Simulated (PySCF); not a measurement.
From one molecule to another.

First species: TiMeCl3, CH3Cl3Ti (singlet state).
SMILES: `[CH3][Ti]([Cl])([Cl])[Cl]`

Second species: GeF4.
SMILES with atom numbers: `[F:1][Ge:2]([F:3])([F:4])[F:5]`

Structure used (PBE0-D3(BJ)/def2-SVP), in Å, numbered top down from 1:
```xyz
5
GeF4 angstrom
F      1.3267   -1.1029   -0.0788
Ge     0.0187   -0.0213   -0.0198
F      0.6086    1.5709   -0.0110
F     -0.9756   -0.2531   -1.3769
F     -0.8863   -0.2983    1.3900
```

Levels: CAM-B3LYP/def2-SVPD for dipole moment, HOMO energy, LUMO energy, HOMO–LUMO gap, static isotropic polarisability and electronic spatial extent ⟨r²⟩ about the centre of nuclear charge; TDDFT CAM-B3LYP/def2-SVPD for lowest singlet excitation; TDA CAM-B3LYP/def2-SVPD for lowest triplet excitation (Tamm–Dancoff). Geometries: PBE0-D3(BJ)/def2-SVP. Each structure is a single optimised conformer of the isolated species, non-relativistic unless stated; the electronic structure was computed with PySCF and density fitting.

Values for the first species:

| Quantity | Value |
| --- | --- |
| Dipole moment | 1.74 D |
| HOMO energy | -10.55 eV |
| LUMO energy | -2.17 eV |
| HOMO–LUMO gap | 8.38 eV |
| Lowest singlet excitation | 3.50 eV |
| Lowest triplet excitation (Tamm–Dancoff) | 3.10 eV |
| Static isotropic polarisability | 92.3 au |
| Electronic spatial extent ⟨r²⟩ about the centre of nuclear charge | 1151 bohr² |

Question: Estimate the same properties for the second species, and the change in each.

Answer: 
```
                                                         property       first     second  second less first
                                                    dipole moment      1.74 D     0.00 D            -1.74 D
                                                      HOMO energy   -10.55 eV  -14.49 eV           -3.94 eV
                                                      LUMO energy    -2.17 eV   -1.28 eV           +0.89 eV
                                                    HOMO–LUMO gap     8.38 eV   13.21 eV           +4.83 eV
                                        lowest singlet excitation     3.50 eV    8.95 eV           +5.45 eV
                         lowest triplet excitation (Tamm–Dancoff)     3.10 eV    8.48 eV           +5.38 eV
                                  static isotropic polarisability     92.3 au    26.9 au           -65.4 au
electronic spatial extent ⟨r²⟩ about the centre of nuclear charge  1151 bohr²  457 bohr²         -694 bohr²
```

On the first: The principal polarisabilities are 89.0, 93.8 and 94.2 au; their mean is the isotropic value. The vertical singlet–triplet gap S1 − T1 is 0.40 eV (TDDFT singlet less Tamm–Dancoff triplet).

On the second: No computed singlet falls in the visible range (750 to 380 nm, 1.65 to 3.26 eV); S1 lies 5.69 eV above its blue end. The 10 singlets span 8.95 to 11.49 eV, and their oscillator strengths add up to 0.52. The calculation is non-relativistic and has no spin–orbit coupling, an omission that weighs most on germanium.

Of two timed runs behind this (TDDFT CAM-B3LYP/def2-SVPD; inputs of 5 to 8 atoms), the shorter took 35 s of wall time and the longer 60 s, on one thread of AMD EPYC or Arm Neoverse V2. The hosts were shared, so the times are rough.
